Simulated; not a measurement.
Reactions of `CC(C)CCC(C)C`.

Gas-phase electronic energies from the program, PBE0-D4/def2-TZVP geometries. CBS: MP2 limit from def2 TZ/QZ plus the TZ coupled-cluster correction, frozen cores. This one scheme is used for every species. Functionals use def2-TZVPP. Elements past krypton have def2 core potentials. For Cd, In outer-core shells are correlated without core-valence functions, which leaves a few kJ/mol of doubt a bond. Each species was taken in one conformer, which may not be the lowest.

```json
{"reaction": "`CC(C)CCC(C)C` + `[NH2][In]([Cl])[Cl]` → `CC(C)[NH][In]([Cl])[Cl]` + `CCC(C)C`", "CCSD(T)/CBS(def2) (kJ/mol)": "22"}
{"reaction": "`CC(C)CCC(C)C` + `CN[SiH2]O` → `CN(C)[SiH2]O` + `CCCCC(C)C`", "CCSD(T)/CBS(def2) (kJ/mol)": "32"}
{"reaction": "`CC(C)CCC(C)C` + `N#CO` → `COC#N` + `CCCCC(C)C`", "CCSD(T)/CBS(def2) (kJ/mol)": "45"}
{"reaction": "`CC(C)CCC(C)C` + `S[SiH2]BCl` → `CS[SiH2]BCl` + `CCCCC(C)C`", "CCSD(T)/CBS(def2) (kJ/mol)": "18"}
{"reaction": "`CC(C)CCC(C)C` + H₂O → `CC(C)CO` + `CC(C)C`", "CCSD(T)/CBS(def2) (kJ/mol)": "47"}
{"reaction": "`CC(C)CCC(C)C` + `CC(C)[SiH]` → `CC(C)[Si]C(C)C` + `CCC(C)C`", "CCSD(T)/CBS(def2) (kJ/mol)": "?"}
{"reaction": "`CC(C)CCC(C)C` + `CC(C)(C)O` → `CC(C)COC(C)(C)C` + `CC(C)C`", "CCSD(T)/CBS(def2) (kJ/mol)": "35"}
{"reaction": "`CC(C)CCC(C)C` + `[OH][Cd][Cl]` → `C[O][Cd][Cl]` + `CCCCC(C)C`", "CCSD(T)/CBS(def2) (kJ/mol)": "?"}
{"reaction": "`CC(C)CCC(C)C` + H₂S → `CC(C)S` + `CCC(C)C`", "CCSD(T)/CBS(def2) (kJ/mol)": "?"}
```

Q: Fill in the missing values. (Best estimate.)

A: Computed: `CC(C)CCC(C)C` + `CC(C)[SiH]` → `CC(C)[Si]C(C)C` + `CCC(C)C`: -22.2 kJ/mol; `CC(C)CCC(C)C` + `[OH][Cd][Cl]` → `C[O][Cd][Cl]` + `CCCCC(C)C`: +73.1 kJ/mol; `CC(C)CCC(C)C` + H₂S → `CC(C)S` + `CCC(C)C`: +7.9 kJ/mol.

Largest T1 diagnostic: 0.016, for `C[O][Cd][Cl]`.

Wall-clock times of runs on species here (3 to 27 atoms): PBE0-D4/def2-TZVPP single point (22 runs), 0.2 to 21 s each on 2 to 6 threads, plus one NVIDIA H100 GPU for 6 of the runs; PBE0-D4/def2-TZVP vibrational analysis (14 runs), 0.8 s to 4 min each on 2 to 4 threads, plus one NVIDIA H100 GPU for one of the runs. They ran on various AMD EPYC, Arm Neoverse and Intel Xeon processors (where recorded). Some hosts and some GPUs were shared, and the program was a development build.
